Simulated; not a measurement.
All-electron atom: the californium ion Cf+ in [Rn] 5f10 7s1.

All-electron calculation, Dirac Kohn-Sham, BLYP, spin-unpolarised, spherical densities, point nucleus; open shells are shared between the two j in proportion to 2j + 1. Program: a radial shooting solver on a logarithmic mesh with Libxc functionals.

Energy parts (eV):
total: -900978.85
kinetic: 1151033.18
electron-nucleus: -2369477.16
Hartree: 332189.74
exchange-correlation: -14724.60

Orbitals (lengths in bohr, moments of r in powers of bohr):
orbital,occ.,eigenvalue (eV),<r^4>
1s1/2,2,-135470.9,1.380e-07
2s1/2,2,-25930.09,0.00001811
2p1/2,2,-25040.72,0.00001017
2p3/2,4,-19766.14,0.00002157
3s1/2,2,-6678.425,0.0006438
3p1/2,2,-6276.590,0.0005403
3p3/2,4,-5040.931,0.0009324
3d3/2,4,-4425.805,0.0005801
3d5/2,6,-4185.167,0.0006749
4s1/2,2,-1766.343,0.01266
4p1/2,2,-1582.463,0.01271
4p3/2,4,-1250.130,0.02066
4d3/2,4,-964.1905,0.02087
4d5/2,6,-904.6613,0.02375
4f5/2,6,-527.8957,0.02276
4f7/2,8,-511.5820,0.02420
5s1/2,2,-406.8627,0.2110
5p1/2,2,-332.2550,0.2465
5p3/2,4,-247.7021,0.4064
5d3/2,4,-139.6966,0.6415
5d5/2,6,-127.1594,0.7440
6s1/2,2,-62.4669,5.252
6p1/2,2,-40.6345,8.734
6p3/2,4,-27.6952,18.09
5f5/2,4.28571,-11.2569,7.265
5f7/2,5.71429,-9.6400,9.271
7s1/2,1,-9.4306,309.5
6d3/2,0,-6.8220,199.1
6d5/2,0,-6.2422,259.0
7p1/2,0,-5.9761,773.5
7p3/2,0,-4.9084,1376

The highest occupied level is 7s1/2 at -9.431 eV. The density falls to 0.001 e/bohr^3 at r = 4.43 bohr.

Run time: the run behind this took 0.24 s (wall time) on one thread (processor not recorded).
